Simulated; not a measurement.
A set of 12 reactions (group exchange), with CCSD(T)/CBS values in kJ/mol:

```
                                                                                      reaction     ΔE
                `[CH3][GaH][NH2]` + `[Cl][AlH][GeH3]` → `[CH3][GeH2][AlH][Cl]` + `[NH2][GaH2]`    9.9
`FC(F)(F)C[O][GaH2]` + `[Cl][SnH]([Cl])[Cl]` → `F[C](F)(F)[Sn]([Cl])([Cl])[Cl]` + `C[O][GaH2]`   56.6
                               `C[SiH](F)N[SiH2]O` + `C1CCC1` → `C[SiH](F)N[SiH3]` + `OC1CCC1`  177.5
                                        `CCOCCF` + `F[SiH]1CO1` → `C[C@H]1O[Si@H]1F` + `COCCF`   -0.3
                 `O[SiH2][SiH]([SiH3])S` + `NC(O)(F)F` → `N[SiH]([SiH3])S` + `O[SiH2]C(O)(F)F`  -50.5
                                                          `SCC1BS1` + CH₃SH → `SCCS` + `B1CS1`    1.6
                                                   `[SiH3][TeH]` + `C#CC` → `C#CC[TeH]` + SiH₄   96.9
                                                      `BCO` + `F[SiH2]F` → `OC[SiH](F)F` + BH₃   19.8
                                             `C=NB(N)O` + `O=C[SeH]` → `NB(O)[SeH]` + `C=NC=O`   -7.2
                                           `ClBC1CO1` + `BC[SiH3]` → `BC([SiH3])BCl` + `C1CO1`  -25.1
                                `N[SiH](F)CO` + `C[SiH](N)O` → `C[Si@H](N)[Si@@H](N)F` + `OCO`  161.6
                                             `C[SiH2]B(C)C` + `FCCl` → `C[SiH2]C(F)Cl` + `CBC`   -8.6
```

Calculated with an electronic-structure code (gas phase, PBE0-D4/def2-TZVP geometries, no zero-point term in ΔE). CCSD(T)/CBS adds triple-zeta CCSD(T) − MP2 to the extrapolated MP2 energy (def2 sets, frozen cores). This one scheme is used for every species. DFT in def2-TZVPP. Elements past krypton have def2 core potentials. For Ga, Ge, Se, Sn, Te outer-core shells are correlated without core-valence functions, which leaves a few kJ/mol of doubt a bond. Scalar relativity is left out up to krypton. Each species was taken in one conformer, which may not be the lowest. Close contacts that the SMILES don't draw, and that count in the energies: O···B 1.68 Å in `BCO`.

(1) Give the mean, mean absolute and largest difference (level minus CCSD(T)/CBS, kJ/mol) for: PBE-D4, ωB97X-V, ωB97M-V, PBE, r2SCAN, PBE0, HF/def2-TZVPP, MP2/def2-TZVPP, CCSD(T)/def2-TZVPP, MP2/def2-QZVPP, SCS-MP2/def2-QZVPP, HF/CBS(def2), MP2/CBS(def2), CCSD/CBS(def2). (Estimate.)

The largest T1 diagnostic in the set is 0.016, for `C=NC=O` (customary mark 0.02).

CCSD(T)/CBS is a level of theory with its own doubt, and the functionals carry their triple-zeta basis error, so these figures describe this set and don't rank the functionals.

## Answers

(1) The program gave:
```json
{"level": "PBE-D4", "mean": "-2.3", "mean absolute": "9.6", "largest": "-30.3"}
{"level": "ωB97X-V", "mean": "-1.1", "mean absolute": "3.7", "largest": "-10.5"}
{"level": "ωB97M-V", "mean": "-0.5", "mean absolute": "2.0", "largest": "-5.1"}
{"level": "PBE", "mean": "-1.4", "mean absolute": "9.6", "largest": "-28.2"}
{"level": "r2SCAN", "mean": "0.9", "mean absolute": "4.2", "largest": "7.7"}
{"level": "PBE0", "mean": "0.7", "mean absolute": "6.2", "largest": "-18.8"}
{"level": "HF/def2-TZVPP", "mean": "1.9", "mean absolute": "9.0", "largest": "-28.8"}
{"level": "MP2/def2-TZVPP", "mean": "0.7", "mean absolute": "2.8", "largest": "7.0"}
{"level": "CCSD(T)/def2-TZVPP", "mean": "0.2", "mean absolute": "2.6", "largest": "6.2"}
{"level": "MP2/def2-QZVPP", "mean": "0.6", "mean absolute": "3.3", "largest": "9.3"}
{"level": "SCS-MP2/def2-QZVPP", "mean": "-0.1", "mean absolute": "2.9", "largest": "-7.5"}
{"level": "HF/CBS(def2)", "mean": "1.9", "mean absolute": "9.1", "largest": "-29.1"}
{"level": "MP2/CBS(def2)", "mean": "0.5", "mean absolute": "3.5", "largest": "10.3"}
{"level": "CCSD/CBS(def2)", "mean": "0.6", "mean absolute": "1.9", "largest": "-5.0"}
```

Wall-clock times of runs on species here (4 to 16 atoms): PBE-D4/def2-TZVPP single point (48 runs), 0.4 to 4.1 s each on 2 to 8 threads, plus one NVIDIA H100 GPU for 3 of the runs; wB97X-V/def2-TZVPP single point (48 runs), 0.9 to 15 s each on 2 to 8 threads, plus one NVIDIA H100 GPU for 3 of the runs; wB97M-V/def2-TZVPP single point (48 runs), 1.1 to 21 s each on 2 to 8 threads, plus one NVIDIA H100 GPU for 3 of the runs; CCSD(T)/def2-QZVPP single point (9 runs), 3.1 s to 8.2 min each on 2 to 4 threads, plus one NVIDIA H100 GPU for 2 of the runs; PBE0-D4/def2-TZVP relaxation (47 runs), 2 s to 2 min each on 2 to 8 threads, plus one NVIDIA H100 GPU for 4 of the runs; PBE0-D4/def2-TZVP vibrational analysis (36 runs), 3.5 s to 4.6 min each on 2 to 8 threads, plus one NVIDIA H100 GPU for one of the runs. They ran on various AMD EPYC, Arm Neoverse and Intel Xeon processors (where recorded). Some hosts and some GPUs were shared, and the program was a development build.
